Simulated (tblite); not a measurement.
C4H10B, charge +1, singlet, at a GFN2-xTB geometry (a state made from the parent by changing its charge); GFN1-xTB (tblite).

The tblite input:
```
$ tblite run mol.xyz --method gfn1 --charge 1 --spin 0 --grad --json tblite.json --no-restart

# file mol.xyz
15

C      2.55840311    -0.08190363     0.34384352
C      1.34315519     0.10616801    -0.61063725
B     -0.00011712     0.05046448     0.00459779
C     -1.34337347    -0.01211733     0.61920615
C     -2.55814294    -0.03019330    -0.35405660
H      2.51946578    -1.04999294     0.83293452
H      3.47399174    -0.02242323    -0.23611446
H      2.57696127     0.69404291     1.10247809
H      1.48421289     1.06484087    -1.13195601
H      1.42909721    -0.65663692    -1.39929876
H     -1.48862428     0.83589983     1.30513126
H     -1.42547220    -0.90527514     1.25699397
H     -3.47375237    -0.08071644     0.22671747
H     -2.51495455    -0.89376601    -1.01002913
H     -2.58059119     0.86998213    -0.95998079
```

Problem. Write the output that tblite gives for this input, abridged.

Solution. 
```
xTB calculator
 | screened Coulomb repulsion
 | Coulomb electrostatics
 |  * isotropic Klopman-Ohno-Mataga-Nishimoto electrostatics
 |  * onsite third-order electrostatics
 | DFT-D3(BJ) dispersion correction

halogen bonding energy    0.0000000000000E+00 Eh
repulsion energy          2.4101868792739E-01 Eh
dispersion energy        -4.4494181957909E-03 Eh
number of electrons       2.8000000000000E+01 e
integral cutoff           2.1261634374110E+01 bohr

------------------------------------------------------------
  cycle        total energy    energy error   density error
------------------------------------------------------------
      1     -14.73081170793  -1.4967381E+01   5.7053513E-01
      2     -14.77921898934  -4.8407281E-02   3.2393736E-01
      3     -14.77922845309  -9.4637499E-06   5.0807314E-02
      4     -14.77954143216  -3.1297908E-04   4.9073410E-03
      5     -14.77958708775  -4.5655585E-05   2.5761785E-03
      6     -14.77960530079  -1.8213041E-05   5.6508904E-04
      7     -14.77960625697  -9.5618260E-07   1.3150040E-05
------------------------------------------------------------

electronic energy        -1.5016175526705E+01 Eh
total energy             -1.4779606256973E+01 Eh

Post processing:
 | Mayer-Wiberg bond orders

[Info] Tight-binding results written to 'tblite.txt'
[Info] JSON dump of results written to 'tblite.json'
```
